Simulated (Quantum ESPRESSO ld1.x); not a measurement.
Md47+, 54 electrons, occupied as [Kr] 4d10 4f8.

Calculated with ld1.x of Quantum ESPRESSO 7.5: Dirac Kohn-Sham, relativistic LDA (MacDonald-Vosko exchange, VWN5 correlation), spin-unpolarised, spherical densities, point nucleus; open shells fill j = l - 1/2 first.

Energy parts (eV):
part                    energy
total                  -935178
kinetic                1225465
electron-nucleus      -2374496
Hartree                 223989
exchange-correlation    -10135

Orbitals (lengths in bohr, moments of r in powers of bohr):
orbital  occ.  eigenvalue (eV)  <1/r>  small-component weight
1s1/2       2      -147063.843  147.2                1.59e-01
2s1/2       2       -30143.810  38.02                3.82e-02
2p1/2       2       -29203.935  37.76                3.82e-02
2p3/2       4       -23137.070  25.33                3.10e-02
3s1/2       2        -9297.321  13.69                1.34e-02
3p1/2       2        -8878.168  13.54                1.33e-02
3p3/2       4        -7430.972  10.24                1.12e-02
3d3/2       4        -6807.932  10.14                1.11e-02
3d5/2       6        -6529.764  9.542                1.06e-02
4s1/2       2        -3813.292  6.087                5.39e-03
4p1/2       2        -3621.251  5.973                5.29e-03
4p3/2       4        -3189.533  4.839                4.52e-03
4d3/2       4        -2899.073  4.701                4.33e-03
4d5/2       6        -2818.648  4.494                4.16e-03
4f5/2       6        -2449.615  4.302                3.85e-03
4f7/2       2        -2425.232  4.225                3.78e-03

The highest occupied level is 4f7/2 at -2425.2 eV. The density falls to 0.001 e/bohr^3 at r = 0.88 bohr.

Timing: the run behind this took 0.79 s on one thread of Intel Xeon at 2.6 GHz. The host was shared, so the time is rough.
